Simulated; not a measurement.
Reactions of CH$_{5}$FSeSi$_{2}$ (`F[SiH]1C[SiH]1[SeH]`).

Program: an electronic-structure code. Geometries: PBE0-D4/def2-TZVP. ΔE: electronic, gas phase. CBS: MP2 limit from def2 TZ/QZ plus the TZ coupled-cluster correction, frozen cores. This one scheme is used for every species, atoms too. For atomizations the MP2-based limit and the directly extrapolated one differ by several kJ/mol either way, and by 10 to 25 for some Ge, Se and Sn compounds, so smaller differences from it don't rank the levels. Functionals use def2-TZVPP. B3LYP here is the variant with VWN-RPA as its local correlation; programs differ in this. No spin–orbit coupling; open shells (•) take unrestricted orbitals. Spin–orbit coupling would lower the free atoms: a little for C, F, Si; clearly for Se. Bonds to Se are less sure, by a few kJ/mol each and by 10 to 20 or more in all where they break to atoms, as the def2 sets lack core-valence functions. Scalar relativity is left out up to krypton. Each species was taken in one conformer, which may not be the lowest.

```tsv
reaction	B3LYP-D4 (kJ/mol)	ωB97M-V (kJ/mol)	HF/CBS(def2) (kJ/mol)	CCSD(T)/CBS(def2) (kJ/mol)
`F[Si@H]1C[Si@@H]1[SeH]` → `F[SiH]1C[SiH2][Se]1`	-209	-221	-231	-221
`F[Si@H]1C[Si@@H]1[SeH]` → `FC[SiH]1[SiH2][Se]1`	89	92	90	93
`F[Si@H]1C[Si@@H]1[SeH]` + H₂ → `[SeH][SiH]1C[SiH2]1` + H–F	101	99	99	94
`F[Si@H]1C[Si@@H]1[SeH]` + `BNC` → `[SeH][SiH]1C[SiH2]1` + `CNBF`	-15	-17	-17	-14
`F[Si@H]1C[Si@@H]1[SeH]` → C• + F• + 5 H• + Se• + 2 Si•	3344	3362	2439	3376
```

Largest T1 diagnostic: 0.012, for `BNC`.

Wall-clock times of runs on species here (2 to 10 atoms): PBE0-D4/def2-TZVPP single point (8 runs), 0.05 to 4.7 s each on 2 to 4 threads; CCSD(T)/def2-TZVPP single point (8 runs), 0.1 s to 4.7 min each on 2 to 4 threads, plus one NVIDIA H100 GPU for one of the runs. They ran on various AMD EPYC and Arm Neoverse processors (where recorded). Some hosts and some GPUs were shared, and the program was a development build.
